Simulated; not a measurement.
Z-matrix (Å, degrees):
```
C
B 1 1.609
H 1 1.097 2 112.4
H 1 1.094 2 109.5 3 -117.9
H 1 1.097 2 113.9 3 122.9
C 2 1.611 1 116.1 3 -177.7
N 2 1.716 1 103.8 3 -62.9
O 2 1.444 1 112.1 3 46.7
H 6 1.100 2 113.3 1 175.8
H 6 1.095 2 109.9 1 -65.2
H 6 1.096 2 113.5 1 53.5
H 7 1.014 2 113.1 1 -54.9
H 7 1.015 2 110.5 1 -177.2
H 7 1.015 2 107.1 1 65.2
H 8 0.957 2 111.6 1 145.2
```

Total charge 0; spin multiplicity 1.

Problem. List the r2SCAN/def2-TZVPP orbital energies in eV (the Gaussian-basis code of the program). (An estimate is asked.)

Solution. The program gave: Occupied: -514.30, -386.97, -271.50, -271.25, -179.48, -25.19, -24.40, -17.47, -16.75, -13.91, -13.76, -12.69, -11.04, -9.78, -9.57, -8.78, -8.72, -8.14, -7.57, -6.36, -5.98. Lowest empty: 0.09, 1.71, 1.83, 2.15, 2.65, 3.08, 3.19, 3.85.
